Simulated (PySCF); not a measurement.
A series of substituents X on one scaffold: acetyl-X. Gas-phase values, no solvent. One relaxed conformer stands for each flexible species; it need not be the lowest. Strings in code marks are SMILES.

The four lowest singlet excitations (Tamm–Dancoff). The numbers are results of TPSSh-D3(BJ)/def2-TZVP // B3LYP-D3(BJ)/def2-TZVP (PySCF 2.14.0), not measurements. Excitations are Tamm–Dancoff values on a coarser integration grid. The basis has no diffuse functions, so Rydberg states are missing or too high.

```tsv
state	energy (eV)	wavelength (nm)	oscillator strength
S1	1.74	714	0.000
S2	2.83	438	0.000
S3	5.28	235	0.000
S4	6.04	205	0.316
```

### Question
Name which member gives these states.
A) `C#CC(C)=O`
B) `CC(=O)C=S` (O–C–C–S torsion 180°)
C) `CC(=O)[SeH]` (O–C–Se–H torsion 180°)
D) `BC(C)=O`

### Answer
B, `CC(=O)C=S` (O–C–C–S torsion 180°)
